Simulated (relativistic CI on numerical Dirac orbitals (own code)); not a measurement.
Computed by Dirac-Coulomb-Breit CI, KLI orbitals optimised for each configuration, model QED, unscaled Slater integrals (own radial code, finite nucleus).

The strongest absorption lines from the ground level of an ion, among the configurations computed and to levels below about 261 eV (vacuum wavelength in Å, gf): 47.478 (0.61), 47.553 (0.2), 49.836 (0.19), 58.187 (2.6), 58.842 (1.9), 59.714 (1.4), 61.235 (0.35), 63.456 (0.25).

Problem. Which ion is it?
A. Lv XLII
B. Bh XXXIII
C. Ds XXXVIII
D. Ds XXXVI

Solution. D. Ds XXXVI has 75 electrons and the ground level 5s²5p⁶5d⁷ ⁴F9/2; the strongest line goes to 5s²5p⁶5d⁶5f ⁴G°11/2. The pattern of lines fixes the number of electrons, and along that sequence the line energies rise steadily with the charge (about as its square where n changes within one kind of shell, about linearly where n is kept but much faster in heavy ions where fine structure, which grows about as Z⁴, sets the gap, and irregularly where shells cross), which fixes Z. Configurations outside the model, such as inner-shell arrays, can give stronger lines. At this charge energies of transitions that change n are usually good to better than 1 %, and those within a shell (Δn = 0) to a few per cent. Terms inside the open d or f shell come out 10 to 20 % too wide with unscaled integrals.

LS names give the leading component of a level, which can be under half, so a name can repeat, a term be missing and a line seem to break the LS rules.

The run behind this took 1.7 s on one thread (processor not recorded).
